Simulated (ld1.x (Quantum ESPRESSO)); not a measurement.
## Fr TM: all-electron and pseudo phase curves

```json
{
  "Element": "francium",
  "Generator": "ld1.x (Quantum ESPRESSO) 7.5",
  "Type": "norm-conserving Troullier–Martins (Kleinman–Bylander form)",
  "Functional": "PBEsol",
  "Relativity": "scalar-relativistic",
  "Frozen core": "[Xe] 4f14 5d10",
  "Valence charge": "9",
  "Reference configuration": "6s2 6p6 6d0 7s0 7p0 (charge +1)",
  "Partial waves": "6s (bound): rc 1.95 bohr; 6p (bound): rc 2.55 bohr; 6d (bound, empty): rc 3.20 bohr",
  "Local potential": "the d channel",
  "Core correction": "Bessel-smoothed model core inside 1.95 bohr"
}
```

The phase is arctan(r·u′/u) with u = r·R(r), unwrapped; energies in Ry, scanned from -4 to 5 Ry. A pole is an energy at which the radial function vanishes at the test radius. The pseudo phase is shifted by a multiple of π to meet the all-electron one at the reference energy, and phase errors are pseudo minus all-electron; the curves can meet again beyond the range given. Levels narrower than the energy grid can be missing from the lists of poles.

Q: For each channel, where are the poles, and over which energies does the pseudopotential scatter like the atom?

A:

```
channel  radius (bohr)  reference energy (Ry)  poles, all-electron      poles, pseudo  unbroken range about the reference energy with phases within 0.05 rad  phase error 1 Ry above the reference energy (rad)
      s           3.50                  -2.49          -2.42, 1.81  -2.42, 0.97, 3.70                                                             below -0.6                                             -0.001
      p           3.50                  -1.28          -1.04, 3.16        -1.04, 2.79                                                              below 0.5                                             -0.003
      d           3.50                  -0.29                 0.71         0.69, 4.74                                                              below 1.9                                             -0.004
```

Phases in the p channel:

```json
{"E (Ry)": "-4.00", "all-electron": "1.407", "pseudo": "1.407"}
{"E (Ry)": "-3.52", "all-electron": "1.391", "pseudo": "1.391"}
{"E (Ry)": "-3.04", "all-electron": "1.369", "pseudo": "1.369"}
{"E (Ry)": "-2.56", "all-electron": "1.334", "pseudo": "1.334"}
{"E (Ry)": "-2.08", "all-electron": "1.262", "pseudo": "1.261"}
{"E (Ry)": "-1.60", "all-electron": "0.901", "pseudo": "0.900"}
{"E (Ry)": "-1.12", "all-electron": "-1.508", "pseudo": "-1.508"}
{"E (Ry)": "-0.64", "all-electron": "-1.723", "pseudo": "-1.724"}
{"E (Ry)": "-0.16", "all-electron": "-1.847", "pseudo": "-1.852"}
{"E (Ry)": "0.32", "all-electron": "-2.064", "pseudo": "-2.085"}
{"E (Ry)": "0.80", "all-electron": "-2.888", "pseudo": "-3.059"}
{"E (Ry)": "1.28", "all-electron": "-4.175", "pseudo": "-4.263"}
{"E (Ry)": "1.76", "all-electron": "-4.492", "pseudo": "-4.534"}
{"E (Ry)": "2.24", "all-electron": "-4.608", "pseudo": "-4.640"}
{"E (Ry)": "2.72", "all-electron": "-4.671", "pseudo": "-4.704"}
{"E (Ry)": "3.20", "all-electron": "-4.716", "pseudo": "-4.757"}
{"E (Ry)": "3.68", "all-electron": "-4.754", "pseudo": "-4.815"}
{"E (Ry)": "4.16", "all-electron": "-4.793", "pseudo": "-4.912"}
{"E (Ry)": "4.64", "all-electron": "-4.843", "pseudo": "-5.219"}
```

Time and hardware: the calculation behind this took 1.6 s on one thread (processor not recorded).
